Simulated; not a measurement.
Task: All-electron atom: Cn I in [Rn] 5f14 6d10 7s2 (a chosen configuration; the ground configuration is not known). Method: non-relativistic Kohn-Sham, exchange-only B88, spin-polarised, spherical densities, point nucleus; relativity is left out, which matters for an element this heavy; computed with a radial shooting solver on a logarithmic mesh with Libxc functionals. Some entries of the table are withheld. Estimate them.

| orbital | occ. | eigenvalue (eV) | <1/r> (bohr^-1) |
|---|---|---|---|
| 1s | 2 | -151145.5 | 111.4 |
| 2s | 2 | -27286.32 | 26.64 |
| 2p | 6 | -26570.52 | 26.70 |
| 3s | 2 | -7348.147 | 10.68 |
| 3p | 6 | -6982.264 | 10.65 |
| 3d | 10 | -6297.743 | 10.63 |
| 4s | 2 | -2068.684 | 5.025 |
| 4p | 6 | -1888.173 | 4.961 |
| 4d | 10 | (1) | 4.839 |
| 4f | 14 | -1069.670 | 4.663 |
| 5s | 2 | -501.9947 | 2.483 |
| 5p | 6 | -422.8994 | (2) |
| 5d | 10 | (3) | 2.228 |
| 5f | 14 | -94.7048 | 1.897 |
| 6s | 2 | -77.5476 | 1.122 |
| 6p | 6 | -51.4789 | 1.026 |
| 6d | 10 | -11.2827 | 0.7743 |
| 7s | 2 | -4.1989 | 0.3597 |

Result: 
(1) 4d eigenvalue (eV): -1548.544
(2) 5p <1/r> (bohr^-1): 2.402
(3) 5d eigenvalue (eV): -278.9960

Run time: the run behind this took 0.54 s on one thread of Arm Neoverse N1. The host was shared with other jobs.
